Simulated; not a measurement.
Geometry optimisation, DFT PBE, scalar-relativistic, plane waves, PAW.

The input (input.yaml):

```yaml
crystal:
  lattice:
    - [7.53, 0.0, 0.0]
    - [-3.765, 6.521171, 0.0]
    - [0.0, 0.0, 13.0]
  atoms:
    - { symbol: B, position: [0.0, 0.0, 0.07692308] }
    - { symbol: "N", position: [0.22222222, 0.11111112, 0.07692308] }
    - { symbol: B, position: [1.0e-08, 0.33333335, 0.07692308] }
    - { symbol: "N", position: [0.22222223, 0.44444446, 0.07692308] }
    - { symbol: B, position: [1.0e-08, 0.6666667, 0.07692308] }
    - { symbol: "N", position: [0.22222224, 0.77777781, 0.07692308] }
    - { symbol: B, position: [0.33333333, 0.0, 0.07692308] }
    - { symbol: "N", position: [0.55555556, 0.11111112, 0.07692308] }
    - { symbol: B, position: [0.33333334, 0.33333335, 0.07692308] }
    - { symbol: "N", position: [0.55555557, 0.44444446, 0.07692308] }
    - { symbol: B, position: [0.33333335, 0.6666667, 0.07692308] }
    - { symbol: "N", position: [0.55555557, 0.77777781, 0.07692308] }
    - { symbol: B, position: [0.66666667, 0.0, 0.07692308] }
    - { symbol: "N", position: [0.88888889, 0.11111112, 0.07692308] }
    - { symbol: B, position: [0.66666667, 0.33333335, 0.07692308] }
    - { symbol: "N", position: [0.8888889, 0.44444446, 0.07692308] }
    - { symbol: B, position: [0.66666668, 0.6666667, 0.07692308] }
    - { symbol: "N", position: [0.88888891, 0.77777781, 0.07692308] }
    - { symbol: Pd, position: [0.25925926, -0.03703704, 0.24923077] }
basis:
  ecutwfc: 420.0
kpoints:
  mp_grid: { grid: [2, 2, 1] }
hamiltonian:
  xc: pbe
scf:
  occupations: { method: gaussian, width: 0.02 }
  lower_state_search: "off"
relax:
  f_tol: 0.03
  max_steps: 60
  adjacent_minimum: "off"
output:
  write_density: true
  write_potential: true
  elf: true
  volumetric_format: npy
```

Run as:

```bash
$ dft run input.yaml --threads 1 --pin off --max-ram 3072MiB --backend cpu --events-out ev --progress --plain --runs-dir out
```

**Question.** Where does it end, and by what steps?

**Answer.** It converged. The force dipped under the threshold on the way, but the program's further checks kept it going. Limits of this set-up: slab without dipole correction. After 5 steps the energy has fallen by 0.075 eV; Pd19 moved furthest, 0.13 Å.

```
step  energy less start (eV)  largest force component (eV/Å)  accepted
   0                  0.0000                           1.014       yes
   1                 -0.0577                           0.289       yes
   2                 -0.0731                           0.069       yes
   3                 -0.0742                           0.028       yes
   4                 -0.0749                           0.029       yes
   5                 -0.0752                           0.012       yes
```

```xyz
19
Lattice="7.5300 0.0000 0.0000 -3.7650 6.5212 0.0000 0.0000 0.0000 13.0000" Properties=species:S:1:pos:R:3
B -0.001 0.002 1.004
N 1.252 0.735 1.039
B -1.249 2.177 0.988
N 0.005 2.901 0.998
B -2.509 4.346 1.004
N -1.248 5.064 1.039
B 2.525 0.008 1.115
N 3.783 0.735 1.001
B 1.260 2.184 1.011
N 2.516 2.902 0.982
B 0.011 4.347 1.011
N 1.261 5.076 0.982
B 5.028 0.005 0.985
N 6.281 0.729 0.981
B 3.773 2.178 0.985
N 5.027 2.901 0.981
B 2.515 4.350 0.966
N 3.767 5.073 0.960
Pd 1.978 -0.307 3.210
```

The run took 38 s on 1 CPU thread of a shared host.
